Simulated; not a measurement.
All values below come from frozen-core SC-NEVPT2@CASSCF(2e,2o)/cc-pVTZ // B3LYP-D3(BJ)/def2-TZVP.

Input:
```yaml
crystal:
  periodic: [false, false, false]
  atoms:
    - { symbol: C, position_ang: [-1.09824, -0.050798, -0.118987] }
    - { symbol: C, position_ang: [0.215387, -0.663065, -0.050696] }
    - { symbol: C, position_ang: [1.416766, -0.010815, -0.303039] }
    - { symbol: O, position_ang: [1.767264, 0.642839, 0.69196] }
    - { symbol: H, position_ang: [-1.841654, -0.507556, 0.534229] }
    - { symbol: H, position_ang: [-1.09683, 1.041352, -0.030155] }
    - { symbol: H, position_ang: [-1.409138, -0.285209, -1.155609] }
    - { symbol: H, position_ang: [2.046446, -0.166749, -1.193645] }
basis:
  gaussian: { orbitals: cc-pVTZ }
correlation:
  method: sc_nevpt2
  active_space: { window: { electrons: 2, orbitals: 2 } }
```

Output:

```
Functional definition: HF
1013 factors; integrals over basis functions are off by at most 9.7e-4 eV
mean field evaluation 1: about -5185.9840 eV, gradient 3.9e1 eV
mean field evaluation 2: about -5185.9865 eV, gradient 3.9e1 eV
mean field evaluation 4: about -5189.6543 eV, gradient 5.6e0 eV
mean field evaluation 8: about -5189.8287 eV, gradient 4.2e-1 eV
mean field -5189.83231641 eV, -190.7228198335 hartree, gradient 1.5e-6 eV, S^2 0.000000; 0 other end points of the search recorded, 0 dependent functions left out; unrestricted orbitals would lower it
reference -5189.83231641 eV, -190.7228198335 hartree; 15, 15 occupied and 161, 161 virtual orbitals, 1013 factors
state -5190.60711560 eV, -190.7512931786 hartree
state -5190.60711560 eV, -190.7512931786 hartree; corrected -5208.65929798 eV, -191.4146986445 hartree
state -5190.26722849 eV, -190.7388025576 hartree
state -5190.26722849 eV, -190.7388025576 hartree; corrected -5208.59891956 eV, -191.4124797788 hartree
state -5190.60711560 eV, -190.7512931786 hartree; corrected -5208.65929798 eV, -191.4146986445 hartree
Total energy: -5208.65929798 eV, -191.4146986445 hartree
```
